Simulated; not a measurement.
W(CMe)(OMe)3 (C5H12O3W), 21 atoms. Hardware: 4 threads of Arm Neoverse N1 on a shared host.

In the def2 sets W takes a core potential; there is no spin–orbit coupling. Correlated methods freeze 8 core orbitals; core or outer-core shells of W are correlated, in sets that lack core-valence functions.

**Question.** How many basis functions does each of these runs have, and roughly what does it cost? RPA@PBE/def2-TZVP, charge 0 singlet, energy, from earlier orbitals; PBE0-D4/def2-TZVP, charge 0 singlet, energy, from earlier orbitals; ωB97X-V/def2-TZVP, charge 0 singlet, energy, from earlier orbitals; PBE0-D4/def2-SVP, charge 0 singlet, energy, from earlier orbitals; r2SCAN-D4/def2-TZVP, charge 0 singlet, energy, from earlier orbitals; PBE-D4/def2-SVP, charge 0 singlet, energy, from earlier orbitals; PBE-D4/def2-TZVP, charge 0 singlet, energy and forces, from earlier orbitals; PBE-QIDH/def2-TZVP, charge 0 singlet, energy, from earlier orbitals; PBE0-D4/def2-SVP, charge 0 singlet, energy with a search over starts; B2PLYP/def2-TZVP, charge 0 singlet, energy, from earlier orbitals; MP2/def2-TZVP, charge 0 singlet, energy, from earlier orbitals; PBE-D4/def2-SVP, charge 0 singlet, relaxation, 6 steps.

**Answer.** Other jobs shared the machine, so times can vary by a factor of up to 3. A dash marks memory too small to be measured apart from the calling script's.

```
                                                                         run  functions  fitting or Cholesky vectors  wall time  peak host memory (GiB)
            PBE-D4/def2-SVP, charge 0 singlet, energy, from earlier orbitals        204                         2222        6 s                       –
           PBE0-D4/def2-SVP, charge 0 singlet, energy, from earlier orbitals        204                         2262      9.5 s                    0.82
PBE-D4/def2-TZVP, charge 0 singlet, energy and forces, from earlier orbitals        360                         2205       13 s                    0.66
        PBE0-D4/def2-SVP, charge 0 singlet, energy with a search over starts        204                         2262       17 s                    0.82
          PBE0-D4/def2-TZVP, charge 0 singlet, energy, from earlier orbitals        360                         2281       20 s                     1.3
        r2SCAN-D4/def2-TZVP, charge 0 singlet, energy, from earlier orbitals        360                         2205       21 s                    0.72
                      PBE-D4/def2-SVP, charge 0 singlet, relaxation, 6 steps        204                         2222       31 s                       –
              MP2/def2-TZVP, charge 0 singlet, energy, from earlier orbitals        360                         2579       32 s                     1.5
           B2PLYP/def2-TZVP, charge 0 singlet, energy, from earlier orbitals        360                         2579       38 s                     1.5
         PBE-QIDH/def2-TZVP, charge 0 singlet, energy, from earlier orbitals        360                         2579       39 s                     1.5
          RPA@PBE/def2-TZVP, charge 0 singlet, energy, from earlier orbitals        360                         2579       44 s                     1.7
          ωB97X-V/def2-TZVP, charge 0 singlet, energy, from earlier orbitals        360                         2261       46 s                     1.7
```
